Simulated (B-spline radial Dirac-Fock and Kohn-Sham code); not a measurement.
**Kohn-Sham estimates against Dirac-Fock for the levels of Ac⁶⁰⁺**

System: actinium as Ac⁶⁰⁺, configuration 1s2 2s2 2p6 3s2 3p6 3d10 4s1.

The density-functional columns are spherical, spin-unpolarised Dirac-Kohn-Sham results without Breit or QED terms: −ε is minus the orbital energy of the initial state and ΔSCF the difference of two total energies. The reference in the last column comes from ΔSCF Dirac-Fock with Breit, self-energy and vacuum polarisation, finite nucleus, configuration average. All numbers are from a B-spline atomic structure program, in eV; a selection of levels is shown. For the 1s level of heavy atoms much of the gap between ΔSCF and the reference is the Breit and QED part, -654.2 eV here; for other levels the error of the functional can be larger.

| level | LDA −ε | LDA ΔSCF | Dirac-Fock |
| --- | --- | --- | --- |
| K | 110371.0 | 111144.9 | 110492.7 |
| L1 | 23285.1 | 23465.6 | 23498.1 |
| L2 | 22604.2 | 22828.6 | 22748.9 |
| L3 | 19339.2 | 19524.8 | 19518.1 |
| M2 | 8009.5 | 8089.7 | 8109.9 |
| M3 | 7227.7 | 7300.2 | 7328.2 |
| M4 | 6753.5 | 6837.1 | 6829.6 |
| M5 | 6588.8 | 6669.8 | 6668.0 |
| N1 | 4152.2 | 4188.9 | 4174.3 |

For the outermost level NIST gives 4175 ± 4 eV (semi-empirical); the differences from it are LDA −ε -22.77, LDA ΔSCF +13.89, Dirac-Fock -0.75 eV.

Values without a named source are computed, but for edge energies of neutral atoms, which are taken from tables.
